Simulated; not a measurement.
Problem. Ds34+, configuration [Xe] 4f14 5d8 (the NIST ground configuration). Method: scalar-relativistic Kohn-Sham, PBE, spin-polarised, spherical densities, point nucleus; open shells are filled with parallel spins first (spin-orbit coupling, left out, can overturn this in heavy ions); computed with a radial shooting solver on a logarithmic mesh with Libxc functionals. Some entries of the table are withheld. Estimate them.

orbital  occ.  eigenvalue (hartree)  r(max) (bohr)
1s up       1             -6809.241       0.005465
1s down     1             -6809.240       0.005465
2s up       1             -1405.001        0.03530
2s down     1             -1404.971        0.03530
2p up       3             -1070.789        0.03265
2p down     3             -1070.760        0.03265
3s up       1             -402.5050         0.1021
3s down     1             -402.4898         0.1021
3p up       3             -313.2264         0.1105
3p down     3             -313.2108         0.1105
3d up       5             -258.5806        0.09147
3d down     5             -258.5556        0.09148
4s up       1             -140.2153         0.2259
4s down     1             -140.1857         0.2259
4p up       3             -111.1653         0.2521
4p down     3             -111.1399         0.2521
4d up       5             -90.26550         0.2543
4d down     5             -90.23506         0.2543
4f up       7             -70.78103         0.2137
4f down     7             -70.75044         0.2137
5s up       1             -61.45797         0.4453
5s down     1             -61.34813         0.4449
5p up       3             -51.14236            (1)
5p down     3             -51.01176            (2)
5d up       5             -42.87135         0.5406
5d down     3             -42.73801         0.5403

Solution. 
(1) 5p up r(max) (bohr): 0.5029
(2) 5p down r(max) (bohr): 0.5026

Time and hardware: the calculation behind this took 0.3 s of wall time on one thread of Arm Neoverse V2. The host was shared with other jobs.
